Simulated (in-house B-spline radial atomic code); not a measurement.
Checks on a self-consistent run for the americium ion Am⁷⁺, [Xe] 4f14 (5d3/2)4 (5d5/2)5 5f3 6s2 6p6. Computed with a B-spline radial code for spherical atoms: Dirac-Hartree-Fock, average of the jj configuration, Fermi nucleus of rms radius 5.9048 fm.

```tsv
orbital	q	ε (Eh)	<1/r>	<r²>	small-component weight
1s1/2	2	-4631.05983	129.763	0.00023904	0.13722
2s1/2	2	-886.07218	33.0571	0.00349983	0.03257
2p1/2	2	-854.60138	32.9948	0.00239879	0.032717
2p3/2	4	-689.26076	23.6416	0.00355696	0.027305
3s1/2	2	-232.25660	11.9969	0.0226261	0.011252
3p1/2	2	-217.93298	11.8963	0.0202922	0.011205
3p3/2	4	-179.13575	9.42849	0.0263366	0.00963
3d3/2	4	-156.73512	9.31102	0.0197375	0.0094841
3d5/2	6	-149.05721	8.82817	0.0213407	0.009093
4s1/2	2	-64.99501	5.13597	0.104104	0.0041136
4p1/2	2	-58.42960	5.02595	0.103517	0.0040147
4p3/2	4	-48.01164	4.20483	0.129249	0.0034495
4d3/2	4	-37.57180	4.02142	0.127673	0.003225
4d5/2	6	-35.64914	3.84854	0.136154	0.0030746
4f5/2	6	-21.88948	3.58563	0.127196	0.0027172
4f7/2	8	-21.37941	3.52288	0.131019	0.0026584
5s1/2	2	-18.19178	2.29019	0.438314	0.0013435
5p1/2	2	-15.48903	2.1826	0.471753	0.0012522
5p3/2	4	-12.83976	1.88732	0.582109	0.0010622
5d3/2	4	-8.73839	1.67811	0.710523	0.00087128
5d5/2	5	-8.32434	1.61888	0.754784	0.00083078
5f5/2	1.2857	-3.97126	1.23422	1.25477	0.00051137
5f7/2	1.7143	-3.87617	1.20802	1.30494	0.00049273
6s1/2	2	-5.64577	1.03317	1.87678	0.00038347
6p1/2	2	-4.64834	0.959442	2.15406	0.00034146
6p3/2	4	-4.04901	0.841568	2.65359	0.00028075
```

Electron-electron repulsion V_ee = 10479.5136 hartree.

Q: What total energy follows from the eigenvalues?

A: The eigenvalues count the repulsion twice, so E = Σqε - V_ee = -19987.997 - 10479.514 = -30467.510 hartree; the run printed -30467.510.

Q: Does the Dirac virial theorem hold?

A: For a point nucleus E = -2c²Σq·w, with w the small-component weight. Here Σq·w = 0.81029 and c = 137.0360, so the ratio E/(-2c²Σq·w) is 1.001151; the finite nucleus accounts for the departure from 1.

Q: What diamagnetic shielding (Lamb formula) and susceptibility (Langevin formula) do the radii give?

A: σ = (α²/3)Σq<1/r> = 830.237/(3·137.036²) = 14737 ppm, and χ = -0.79199×10⁻⁶·Σq<r²> = -29.93×10⁻⁶ cm³/mol with Σq<r²> = 37.787 bohr². Both are non-relativistic formulas without the paramagnetism of open shells; for so heavy an element the full relativistic shielding is larger by tens of per cent and can be twice as large.

The run behind this needed 1.1 s of wall time on one thread (processor not recorded).
